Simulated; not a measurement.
Coupled-cluster diagnostics for [Re(1,2-C2B9H11)(CO)3]- (C₅H₁₁B₉O₃Re⁻).

Geometry of the singlet (PBE-D4/def2-SVP):

```xyz
29

B     0.929    0.583   -1.038
B    -1.180   -1.285   -1.718
B     0.579   -1.010   -1.779
B    -0.117   -2.064   -0.542
B    -1.917    0.141   -0.925
B    -1.641   -1.352    0.002
B    -0.640    1.331   -0.541
B    -1.291    0.241    0.744
B    -0.535    0.354   -2.035
C    -0.196   -1.056    0.854
C     1.056   -0.863   -0.151
C     2.072    0.230    2.616
C     0.071    2.069    2.654
C     2.148    2.399    0.980
O     2.775   -0.331    3.378
O    -0.486    2.724    3.453
O     2.900    3.263    0.723
Re    0.888    0.988    1.296
H    -0.036   -1.663    1.755
H     1.925    1.092   -1.505
H    -1.744   -1.964   -2.551
H     1.353   -1.502   -2.571
H     0.183   -3.226   -0.391
H    -3.049    0.490   -1.194
H     2.004   -1.349    0.118
H    -2.466   -2.091    0.494
H    -0.920    2.507   -0.664
H    -2.034    0.481    1.672
H    -0.632    0.863   -3.134
```

In the def2 sets Re takes a core potential; there is no spin–orbit coupling. Correlated methods freeze 17 core orbitals; core or outer-core shells of Re are correlated, in sets that lack core-valence functions. Another isomer (singlet) lies 0.71 eV lower at PBE0-D4/def2-TZVP; other spin states weren't run for this one.

(1) Estimate the CCSD(T) correlation energy, the shares of MP2 and (T), T1 and the reference's ⟨S²⟩ for: charge -1, singlet, own geometry in def2-SVP; and the rough time on 2 threads of AMD EPYC 7R13 on a shared host and a share (18 GiB) of an NVIDIA H100 80GB HBM3.

## Answers

(1) 
```tsv
state	basis	correlation (eV)	MP2 share (%)	(T) share (%)	T1	⟨S²⟩ (pure)	wall time
charge -1, singlet, own geometry	def2-SVP	-73.272	96.9	5.2	0.018	0.00 (0.00)	37 s
```
Customary marks for T1 are 0.02 (closed shells), 0.045 (open shells) and about 0.05 (3d metals). T1 stays under 0.02 throughout.
